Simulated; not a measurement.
Program: an electronic-structure code. Geometries: PBE0-D4/def2-TZVP. ΔE: electronic, gas phase. CCSD(T)/CBS adds triple-zeta CCSD(T) − MP2 to the extrapolated MP2 energy (def2 sets, frozen cores). DFT in def2-TZVPP. Scalar relativity is left out up to krypton. Each species was taken in one conformer, which may not be the lowest.

Consider the redistribution: `[CH3][Zn][CH2]Cl` + `O[SiH](F)[SiH2]Cl` → `[CH3][Zn][SiH2]Cl` + `O[SiH](F)CCl`.

Problem. Is it downhill or uphill in electronic energy at CCSD(T)/CBS, and by how much? (An estimate is asked.)

Solution. The program gave: Downhill: ΔE = -52.1 kJ/mol.

Problem. What do these levels give: PBE-D4, r2SCAN-D4, PBE0-D4, B2PLYP, HF/def2-TZVPP, CCSD/def2-TZVPP, CCSD(T)/def2-TZVPP, HF/def2-QZVPP, MP2/def2-QZVPP, HF/CBS(def2), MP2/CBS(def2), CCSD/CBS(def2)? (An estimate is asked.)

Solution. The program gave: PBE-D4 -46.7, r2SCAN-D4 -51.6, PBE0-D4 -52.1, B2PLYP -52.3, HF/def2-TZVPP -63.2, CCSD/def2-TZVPP -54.0, CCSD(T)/def2-TZVPP -52.0, HF/def2-QZVPP -62.5, MP2/def2-QZVPP -50.8, HF/CBS(def2) -62.4, MP2/CBS(def2) -51.1, CCSD/CBS(def2) -54.0 kJ/mol.

Largest T1 diagnostic among the species: 0.013.

From PBE to PBE0 (25 % exact exchange), in def2-TZVPP and without D4, ΔE moves by −5.5 kJ/mol. In def2-TZVPP, CCSD(T) changes the Hartree–Fock value by +11.2 kJ/mol (the triples alone add +2.0 kJ/mol) and MP2 by +12.1 kJ/mol.

Wall times of runs on species here (9 atoms): PBE-D4/def2-TZVPP single point (4 runs), 2.1 to 3.9 s each; PBE0-D4/def2-TZVP vibrational analysis (3 runs), 95 s to 2.1 min each. They ran on 4 threads of various AMD EPYC and Arm Neoverse processors (where recorded). Some hosts were shared with other jobs. The program was a development build.
